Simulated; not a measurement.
One change: `C[CH2][Ga]([OH])[F]` becomes `C[CH2][Al]([OH])[F]`.

PBE0-D4/def2-TZVP geometries, multiplicity 1. Each molecule was computed in one conformer, which needn't be the lowest.

Scalar relativity is left out up to krypton.

| property | `C[CH2][Ga]([OH])[F]` |
| --- | --- |
| zero-point energy (PBE0-D4/def2-TZVP) / kJ/mol | 211.8 |
| HOMO–LUMO gap (PBE0/def2-TZVPP) / eV | 7.89 |
| HOMO energy (B3LYP/def2-TZVPP) / eV | -8.16 |
| LUMO energy (PBE/def2-TZVPP) / eV | -1.37 |
| LUMO energy (B3LYP/def2-TZVPP) / eV | -0.84 |
| HOMO–LUMO gap (ωB97M-V/def2-TZVPP) / eV | 11.79 |

Task: What does the change do to each property? (Estimate.)

Result: The calculation gave: 
```json
{"property": "zero-point energy (PBE0-D4/def2-TZVP) / kJ/mol", "`C[CH2][Al]([OH])[F]`": "213.0", "shift": "1.2"}
{"property": "HOMO–LUMO gap (PBE0/def2-TZVPP) / eV", "`C[CH2][Al]([OH])[F]`": "7.90", "shift": "0.01"}
{"property": "HOMO energy (B3LYP/def2-TZVPP) / eV", "`C[CH2][Al]([OH])[F]`": "-7.95", "shift": "0.21"}
{"property": "LUMO energy (PBE/def2-TZVPP) / eV", "`C[CH2][Al]([OH])[F]`": "-1.09", "shift": "0.28"}
{"property": "LUMO energy (B3LYP/def2-TZVPP) / eV", "`C[CH2][Al]([OH])[F]`": "-0.59", "shift": "0.25"}
{"property": "HOMO–LUMO gap (ωB97M-V/def2-TZVPP) / eV", "`C[CH2][Al]([OH])[F]`": "11.66", "shift": "-0.13"}
```

B3LYP here is the variant with VWN-RPA as its local correlation; programs differ in this.

Positive LUMOs are unbound, so they and the gaps depend on the basis.

Wall times of runs on species here (11 atoms): PBE0-D4/def2-TZVPP single point (2 runs), 2 to 3.9 s each; B97M-V/def2-TZVPP single point (2 runs), 7 to 12 s each; wB97M-V/def2-TZVPP single point (2 runs), 8.5 to 15 s each; PBE0-D4/def2-TZVP relaxation (2 runs), 32 s to 3 min each; PBE0-D4/def2-TZVP vibrational analysis (2 runs), 1.8 to 2.9 min each. They ran on 4 threads of Arm Neoverse V1 or Arm Neoverse V2. The hosts were shared with other jobs. The program was a development build.
